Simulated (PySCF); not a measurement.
C4H3ClF2, SMILES C(C)(F)=C=C(F)Cl. Atoms are numbered in the order given.

```xyz
10

C     -2.3750    -0.0114    -1.4191
C     -1.6040    -0.2317    -0.1606
F     -2.4080    -0.4164     0.9047
C     -0.2985    -0.2604    -0.0204
C      1.0017    -0.2466     0.0767
F      1.7752    -1.3224    -0.0542
Cl     1.9475     1.1776     0.3930
H     -1.7041     0.1393    -2.2738
H     -3.0259    -0.8796    -1.6146
H     -3.0271     0.8704    -1.3061
```
Charge 0, spin multiplicity 1.

The structure is a stationary point at B3LYP-D3(BJ)/def2-SVP.

All values below come from ωB97X/def2-TZVP in PySCF.

ESP charges are fitted to the potential on shells at 1.4 to 2.0 van der Waals radii. Atomic charges (e):

| atom | ESP fit | IAO | meta-Löwdin | Löwdin | Mulliken |
|---|---|---|---|---|---|
| C1 | -0.68 | -0.43 | -0.34 | -0.25 | -0.36 |
| C2 | 0.49 | 0.34 | 0.34 | -0.29 | 0.29 |
| F3 | -0.19 | -0.27 | -0.26 | … | -0.18 |
| C4 | -0.31 | -0.17 | -0.17 | … | -0.22 |
| C5 | 0.23 | 0.28 | 0.29 | -0.59 | 0.22 |
| F6 | -0.11 | -0.25 | -0.24 | … | -0.16 |
| Cl7 | -0.06 | 0.00 | -0.02 | … | -0.03 |
| H8 | 0.21 | 0.17 | 0.14 | 0.14 | 0.14 |
| H9 | 0.21 | 0.17 | 0.14 | 0.14 | 0.14 |
| H10 | 0.21 | 0.17 | 0.14 | 0.14 | 0.14 |

**Question.** What belongs in the gaps? (An estimate is asked for; the answer gives what the named calculation found.)

**Answer.** 
- F3, Löwdin: 0.19
- C4, Löwdin: -0.10
- F6, Löwdin: 0.21
- Cl7, Löwdin: 0.41

Computed Mayer and Wiberg (Löwdin basis) orders of the bonds:
| bond | Mayer | Wiberg |
|---|---|---|
| C1–C2 | 0.99 | 1.26 |
| C2–F3 | 1.10 | 1.70 |
| C2–C4 | 1.78 | 1.92 |
| C4–C5 | 1.78 | 2.03 |
| C5–F6 | 1.12 | 1.78 |
| C5–Cl7 | 1.26 | 1.69 |
| C1–H8 | 0.97 | 0.89 |
| C1–H9 | 0.96 | 0.88 |
| C1–H10 | 0.96 | 0.88 |
